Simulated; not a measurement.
The numbers below are computed, except where a source is named.
All-electron atom: the thorium ion Th+ in [Rn] 6d1 7s2 (the NIST ground configuration).

Level of theory: scalar-relativistic Kohn-Sham, Slater X-alpha with alpha = 0.6, spin-unpolarised, spherical densities, finite nucleus; Fermi nuclear charge, rms radius 5.7848 fm (a radial shooting solver on a logarithmic mesh with Libxc functionals).

Energy parts (hartree):
| part | energy |
|---|---|
| total | -26367.1595 |
| kinetic | 30699.1299 |
| electron-nucleus | -66501.1629 |
| Hartree | 9821.5016 |
| exchange | -386.6280 |

Orbitals (lengths in bohr, moments of r in powers of bohr; <r^-3> diverges for s and p1/2; r(max) is where P^2 peaks; r(90%) holds 90 % of the orbital's charge):
[
 {"orbital": "1s", "occ.": "2", "eigenvalue (hartree)": "-4032.520", "r(90%)": "0.0261", "r(max)": "0.008464", "<r^2>": "0.0002791", "<r^-3>": "-"},
 {"orbital": "2s", "occ.": "2", "eigenvalue (hartree)": "-747.4648", "r(90%)": "0.0925", "r(max)": "0.05003", "<r^2>": "0.004184", "<r^-3>": "-"},
 {"orbital": "2p", "occ.": "6", "eigenvalue (hartree)": "-626.1453", "r(90%)": "0.0898", "r(max)": "0.04247", "<r^2>": "0.003696", "<r^-3>": "43160"},
 {"orbital": "3s", "occ.": "2", "eigenvalue (hartree)": "-187.2786", "r(90%)": "0.225", "r(max)": "0.1415", "<r^2>": "0.02682", "<r^-3>": "-"},
 {"orbital": "3p", "occ.": "6", "eigenvalue (hartree)": "-153.4014", "r(90%)": "0.234", "r(max)": "0.1436", "<r^2>": "0.02851", "<r^-3>": "10370"},
 {"orbital": "3d", "occ.": "10", "eigenvalue (hartree)": "-122.8312", "r(90%)": "0.220", "r(max)": "0.1172", "<r^2>": "0.02370", "<r^-3>": "1175"},
 {"orbital": "4s", "occ.": "2", "eigenvalue (hartree)": "-47.08409", "r(90%)": "0.476", "r(max)": "0.3155", "<r^2>": "0.1247", "<r^-3>": "-"},
 {"orbital": "4p", "occ.": "6", "eigenvalue (hartree)": "-36.00841", "r(90%)": "0.516", "r(max)": "0.3362", "<r^2>": "0.1450", "<r^-3>": "2690"},
 {"orbital": "4d", "occ.": "10", "eigenvalue (hartree)": "-24.48101", "r(90%)": "0.550", "r(max)": "0.3397", "<r^2>": "0.1590", "<r^-3>": "276.2"},
 {"orbital": "4f", "occ.": "14", "eigenvalue (hartree)": "-12.13311", "r(90%)": "0.578", "r(max)": "0.2965", "<r^2>": "0.1622", "<r^-3>": "60.73"},
 {"orbital": "5s", "occ.": "2", "eigenvalue (hartree)": "-10.50378", "r(90%)": "0.987", "r(max)": "0.6607", "<r^2>": "0.5459", "<r^-3>": "-"},
 {"orbital": "5p", "occ.": "6", "eigenvalue (hartree)": "-7.12179", "r(90%)": "1.12", "r(max)": "0.7341", "<r^2>": "0.6956", "<r^-3>": "618.0"},
 {"orbital": "5d", "occ.": "10", "eigenvalue (hartree)": "-3.48165", "r(90%)": "1.36", "r(max)": "0.8379", "<r^2>": "0.9910", "<r^-3>": "50.61"},
 {"orbital": "6s", "occ.": "2", "eigenvalue (hartree)": "-1.87153", "r(90%)": "2.18", "r(max)": "1.415", "<r^2>": "2.641", "<r^-3>": "-"},
 {"orbital": "6p", "occ.": "6", "eigenvalue (hartree)": "-1.04641", "r(90%)": "2.70", "r(max)": "1.682", "<r^2>": "3.968", "<r^-3>": "103.6"},
 {"orbital": "7s", "occ.": "2", "eigenvalue (hartree)": "-0.32655", "r(90%)": "5.47", "r(max)": "3.398", "<r^2>": "16.25", "<r^-3>": "-"},
 {"orbital": "6d", "occ.": "1", "eigenvalue (hartree)": "-0.29258", "r(90%)": "4.48", "r(max)": "2.407", "<r^2>": "10.11", "<r^-3>": "4.387"}
]

The highest occupied level is 6d at -7.962 eV. For comparison, the ionisation energy in NIST's Atomic Spectra Database is 12.1 eV (measured). In exact Kohn-Sham theory the highest level is minus the ionisation energy, but local and semilocal functionals leave it too shallow, through self-interaction and a potential that decays too fast; potentials with the right tail come closer.

Beside tabulated values, note that spin-unpolarised runs miss the spin-polarisation part of the exchange energy of open shells, and scalar-relativistic runs lack spin-orbit coupling.

Run time: the run behind this took 0.21 s of wall time on one thread (processor not recorded).
